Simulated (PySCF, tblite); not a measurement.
C4H13ClSi3.
Structure used (GFN2-xTB), in Å, numbered top down from 1:
```xyz
21
C4H13ClSi3 angstrom
C     -0.9953   -0.3923    1.6676
C     -1.4793   -0.5749    0.4474
C     -2.7985   -0.0096    0.0205
C     -0.7278   -1.3175   -0.6059
Si     0.2124   -0.1209   -1.7701
Si     1.4559    1.3601   -0.4934
Si     3.0580    0.3626    0.8588
Cl     4.2330    1.7558    1.7486
H     -0.0485   -0.8073    1.9704
H     -1.5322    0.1629    2.4177
H     -3.2589    0.5617    0.8220
H     -3.4766   -0.8122   -0.2687
H     -2.6673    0.6387   -0.8450
H     -0.0031   -1.9886   -0.1434
H     -1.4150   -1.9308   -1.1889
H     -0.7765    0.5206   -2.6501
H      1.0158   -0.9670   -2.6653
H      2.1210    2.3101   -1.4034
H      0.5709    2.2230    0.3058
H      3.9727   -0.5104    0.1176
H      2.5304   -0.4470    1.9581
```

Level of theory: PBE0/pcSseg-1 in PySCF (dipole) on a GFN2-xTB geometry, gas phase.

Take the most abundant isotopes and a rigid rotor. The values belong to one conformer with, in the numbering `[CH2:1]=[C:2]([CH3:3])[CH2:4][SiH2:5][SiH2:6][SiH2:7][Cl:8]`, C1–C2–C4–Si5 -97°, C2–C4–Si5–Si6 51°, C4–Si5–Si6–Si7 61°, Si5–Si6–Si7–Cl8 173°.

(1) What are A, B and C (GHz)?

(2) What kind of rotor is it?

(3) What does the inertial defect say?

(4) Predict some low-J microwave lines.

(5) Estimate the classical rotational partition function at 50 K, 200 K and 298.15 K.

Results:

(1) Ia = 289.59, Ib = 1172.35, Ic = 1302.11 u·Å²; 505379 MHz·u·Å²/I gives 1745, 431.1 and 388.1 MHz, that is A = 1.7451, B = 0.4311, C = 0.3881 GHz.

(2) A near-prolate asymmetric top. Ray's parameter κ = (2B − A − C)/(A − C) = -0.937; −1 is the prolate and +1 the oblate limit.

(3) Not planar: Δ = Ic − Ia − Ib = -159.83 u·Å². For a rigid frame Δ = −2 Σ m c², so Σ m c² = 79.92 u·Å² lies off the ab plane: 24.04 from hydrogen and 55.88 from heavier atoms. The atom farthest from that plane is 1.92 Å away.

(4) The dipole components are |μa| = 2.33 D, |μb| = 0.38 D, |μc| = 0.52 D. Intensities carry the squares of the components, which stand as 1.00 : 0.03 : 0.05 (a : b : c). Some lines, for components of 0.1 D or more:

| type | branch | J(Ka,Kc) | MHz | lower level (cm⁻¹) |
| --- | --- | --- | --- | --- |
| b | R | 2(0,2) ← 1(1,1) | 323 | 0.071 |
| a | R | 1(0,1) ← 0(0,0) | 819 | 0.000 |
| c | Q | 2(1,2) ← 2(0,2) | 1272 | 0.082 |
| c | Q | 1(1,1) ← 1(0,1) | 1314 | 0.027 |
| b | Q | 1(1,0) ← 1(0,1) | 1357 | 0.027 |
| b | Q | 2(1,1) ← 2(0,2) | 1401 | 0.082 |
| a | R | 2(1,2) ← 1(1,1) | 1595 | 0.071 |
| a | R | 2(0,2) ← 1(0,1) | 1637 | 0.027 |
| a | R | 2(1,1) ← 1(1,0) | 1681 | 0.073 |
| b | R | 1(1,1) ← 0(0,0) | 2133 | 0.000 |
| c | R | 1(1,0) ← 0(0,0) | 2176 | 0.000 |
| b | R | 2(1,2) ← 1(0,1) | 2910 | 0.027 |
| c | R | 2(1,1) ← 1(0,1) | 3038 | 0.027 |
| c | Q | 2(2,1) ← 2(1,1) | 3942 | 0.129 |
| b | Q | 2(2,0) ← 2(1,1) | 3943 | 0.129 |
| b | Q | 2(2,1) ← 2(1,2) | 4071 | 0.124 |
| b | R | 2(2,1) ← 1(1,0) | 5624 | 0.073 |
| c | R | 2(2,0) ← 1(1,0) | 5625 | 0.073 |
| c | R | 2(2,1) ← 1(1,1) | 5667 | 0.071 |
| b | R | 2(2,0) ← 1(1,1) | 5668 | 0.071 |

(5) Point group C1, symmetry number σ = 1; q = (√π/σ)·√((kT/h)³/(ABC)), k/h = 20836.6 MHz/K: 110000 at 50 K, 882000 at 200 K, 1610000 at 298.15 K.

Its lowest GFN2-xTB frequency is 18i cm⁻¹, too small to tell a flat minimum from a shallow saddle. These are rigid-rotor constants of the computed structure; measured ground-state constants (B0) also hold zero-point vibration. A rigid rotor knows nothing of internal rotation, which can split or shift real lines. Quadrupole hyperfine structure (35Cl) is left out.

Wall times with 21 atoms in the input: PBE0/pcSseg-1 NMR shielding in PySCF, 1.9 min, on one thread of Arm Neoverse N1. The times give a sense of scale. The hosts were shared with other jobs.
